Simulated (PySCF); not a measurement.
How does the mean 13C shielding change from PBE0/def2-TZVP to PBE0/6-31G?

PySCF (NMR shieldings with GIAOs, density fitting), isolated neutral molecules in closed-shell states, PBE0-D3(BJ)/def2-SVP geometries kept fixed through all settings. All basis functions are spherical. Basis functions per molecule: 203–234 in def2-TZVP, 61–72 in 6-31G.

Mean 13C shielding (ppm):

| molecule | PBE0/def2-TZVP | PBE0/6-31G |
| --- | --- | --- |
| B/C=C(\B)C | 51.4 | ? |
| C[Si@@H]1OC[C@H]1F | 129.7 | 143.8 |
| O=C[C@@H](F)C[SiH3] | 78.9 | 96.8 |
| O=C([SiH3])CCF | 58.1 | 78.2 |
| C[C@@H]1O[SiH2][C@@H]1F | 120.7 | 134.7 |
| C[Si@@H]1OC[C@@H]1F | 129.7 | 143.9 |
| O=C1C=CC[SiH2]1 | 44.7 | 66.2 |
| O=C[SiH2]C(F)F | 5.2 | 27.4 |

Problem. What should PBE0/6-31G give for `B/C=C(\B)C`?

Solution. The basis change moves the other 7 molecules by +17.7 ppm on average (standard deviation 3.6), which puts `B/C=C(\B)C` at 51.4 + 17.7 = 69.1 ppm. A straight line through the pairs, y = 0.926x + 23.69, gives 71.3 ppm. The run gave 72.1 ppm: the mean change misses by 3.0, the line by 0.8 ppm.

Problem. Which of the two rules would one have trusted beforehand?

Solution. Leaving out each listed molecule in turn and predicting it from the rest, the mean change misses by 3.61 ppm on average and the line by 0.86; so the fitted line, and for `B/C=C(\B)C` it was the closer one.

Problem. How even is the effect, and which conclusions about the order would change?

Solution. Among the 7 molecules with both values given it runs from +14.0 ppm for `C[C@@H]1O[SiH2][C@@H]1F` to +22.2 ppm for `O=C[SiH2]C(F)F`; `B/C=C(\B)C` moves by +20.7 ppm, inside this range. The change is of one sign for all of them. No pair among the 7 changes order.

The figures describe these molecules alone; neither level is taken as the truth.

Wall times with 10 to 13 atoms in the input: PBE0/6-31G NMR shielding (8 runs), 4.7 to 11 s each; PBE0/def2-TZVP NMR shielding (8 runs), 18 to 46 s each. They ran on one thread of various Arm Neoverse processors. The times give a sense of scale, and aren't a controlled comparison. The hosts were shared with other jobs.
